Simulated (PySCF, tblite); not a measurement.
Isomers of C7H13NOSi, one GFN2-xTB conformer each. Single-point energies are computed at PBE0/pcSseg-1 (PySCF, gas phase, no added dispersion term), electronic only.

```tsv
SMILES	GFN2-xTB relative energy (kcal/mol)
C[SiH2][C@@H](CC#N)OC1CC1	63.4
C[C@@H]([SiH3])[C@](C)(C=O)CC#N	50.3
CC[Si@H](C)/C=C(\C#N)OC	69.8
C[SiH2]c1ccc(N(C)C)o1	21.0
C/N=C/[C@@]1([SiH3])C[C@@H]1C(C)=O	41.5
CC(C)[C@H]([SiH3])C(=O)CC#N	40.9
C1=C[Si@@H](NC2CCC2)OC1	0.0
CC(C)(C)[C@]([SiH3])(C#N)C=O	44.2
```

Conformers: `[CH3:1][SiH2:2][C@@H:3]([CH2:4][C:5]#[N:6])[O:7][CH:8]1[CH2:9][CH2:10]1` with C1–Si2–C3–C4 -59°, Si2–C3–C4–C5 -166°, Si2–C3–O7–C8 167°, C3–O7–C8–C9 172°; `[CH3:1][C@@H:2]([SiH3:3])[C@:4]([CH3:5])([CH:6]=[O:7])[CH2:8][C:9]#[N:10]` with C1–C2–C4–C5 -51°, C2–C4–C6–O7 24°, C2–C4–C8–C9 62°; `[CH3:1][CH2:2][Si@H:3]([CH3:4])/[CH:5]=[C:6](\[C:7]#[N:8])[O:9][CH3:10]` with C1–C2–Si3–C4 174°, C2–Si3–C5–C6 59°, C5–C6–O9–C10 180°; `[CH3:1][SiH2:2][c:3]1[cH:4][cH:5][c:6]([N:7]([CH3:8])[CH3:9])[o:10]1` with C1–Si2–C3–C4 5°; `[CH3:1]/[N:2]=[CH:3]/[C@@:4]1([SiH3:5])[CH2:6][C@@H:7]1[C:8]([CH3:9])=[O:10]` with N2–C3–C4–Si5 159°, C6–C7–C8–C9 131°; `[CH3:1][CH:2]([CH3:3])[C@H:4]([SiH3:5])[C:6](=[O:7])[CH2:8][C:9]#[N:10]` with C1–C2–C4–Si5 180°, C2–C4–C6–O7 54°, C4–C6–C8–C9 -48°; `[CH:1]1=[CH:2][Si@@H:3]([NH:4][CH:5]2[CH2:6][CH2:7][CH2:8]2)[O:9][CH2:10]1` with C2–Si3–N4–C5 -82°, Si3–N4–C5–C6 -163°, C1–C2–Si3–N4 -117°, N4–C5–C6–C7 -133°, C5–C6–C7–C8 11°, C6–C7–C8–C5 -11°; `[CH3:1][C:2]([CH3:3])([CH3:4])[C@:5]([SiH3:6])([C:7]#[N:8])[CH:9]=[O:10]` with C2–C5–C9–O10 -31°.

Task: What does PBE0/pcSseg-1 give for the same structures?

Result: 
```tsv
SMILES	PBE0/pcSseg-1 E (Eh)	PBE0/pcSseg-1 (kcal/mol)	GFN2-xTB (kcal/mol)	point group
C1=C[Si@@H](NC2CCC2)OC1	-693.39607	0.0	0.0	C1
C[SiH2]c1ccc(N(C)C)o1	-693.36441	19.9	21.0	C1
CC(C)[C@H]([SiH3])C(=O)CC#N	-693.35580	25.3	40.9	C1
CC(C)(C)[C@]([SiH3])(C#N)C=O	-693.34684	30.9	44.2	C1
CC[Si@H](C)/C=C(\C#N)OC	-693.34683	30.9	69.8	C1
C[C@@H]([SiH3])[C@](C)(C=O)CC#N	-693.34404	32.7	50.3	C1
C/N=C/[C@@]1([SiH3])C[C@@H]1C(C)=O	-693.33290	39.6	41.5	C1
C[SiH2][C@@H](CC#N)OC1CC1	-693.32107	47.1	63.4	C1
```

Both levels put the same isomer lowest; measured from each level's own lowest isomer, the values differ by up to 38.9 kcal/mol (CC[Si@H](C)/C=C(\C#N)OC: 69.8 against 30.9). As drawn, the lowest has a four-membered ring, an N–H bond and an Si–O bond, which the highest lacks; the highest has a three-membered ring and a C≡N group, which the lowest lacks. Neighbours under 2.5 kcal/mol apart (CC(C)(C)[C@]([SiH3])(C#N)C=O and CC[Si@H](C)/C=C(\C#N)OC; CC[Si@H](C)/C=C(\C#N)OC and C[C@@H]([SiH3])[C@](C)(C=O)CC#N) can change places with a better method, another conformer or zero-point energy.

Task: Which frontier levels, dipoles and rotational constants go with these structures?

Result: 
```
                            SMILES  HOMO (eV, PBE0/pcSseg-1)  LUMO (eV)  dipole (D)       A, B, C (MHz)
           C1=C[Si@@H](NC2CCC2)OC1                     -6.62      -0.04        1.70  3305, 552.7, 507.9
             C[SiH2]c1ccc(N(C)C)o1                     -5.28       0.40        1.90  3082, 560.5, 482.5
       CC(C)[C@H]([SiH3])C(=O)CC#N                     -7.67      -1.26        2.93  1489, 851.4, 709.7
      CC(C)(C)[C@]([SiH3])(C#N)C=O                     -7.85      -1.51        2.77   1202, 1114, 985.8
           CC[Si@H](C)/C=C(\C#N)OC                     -7.13      -1.59        1.66  1556, 686.1, 646.9
   C[C@@H]([SiH3])[C@](C)(C=O)CC#N                     -7.92      -1.45        5.10  1451, 881.8, 825.6
C/N=C/[C@@]1([SiH3])C[C@@H]1C(C)=O                     -7.24      -0.85        2.81  1645, 784.0, 607.5
         C[SiH2][C@@H](CC#N)OC1CC1                     -7.26       0.53        3.07  1477, 795.7, 593.3
```

Task: What happens when harmonic zero-point energies from GFN2-xTB frequencies are added?

Result: 
```tsv
SMILES	ZPE (kcal/mol)	electronic (kcal/mol)	with ZPE (kcal/mol)
C1=C[Si@@H](NC2CCC2)OC1	118.3	0.0	0.0
C[SiH2]c1ccc(N(C)C)o1	114.3	19.9	15.8
CC(C)[C@H]([SiH3])C(=O)CC#N	113.1	25.3	20.0
CC(C)(C)[C@]([SiH3])(C#N)C=O	112.6	30.9	25.2
CC[Si@H](C)/C=C(\C#N)OC	114.2	30.9	26.8
C[C@@H]([SiH3])[C@](C)(C=O)CC#N	113.1	32.7	27.4
C/N=C/[C@@]1([SiH3])C[C@@H]1C(C)=O	112.4	39.6	33.7
C[SiH2][C@@H](CC#N)OC1CC1	113.6	47.1	42.3
```

The zero-point energies span 5.9 kcal/mol. The order is unchanged.

Wall time of the runs with 23 atoms in the input: PBE0/pcSseg-1 NMR shielding in PySCF (8 runs), 61 s to 3.2 min each. They ran on one thread of various Arm Neoverse and Intel Xeon processors. Each time covers all that its run computed. The hosts were shared with other jobs, which can slow a run.
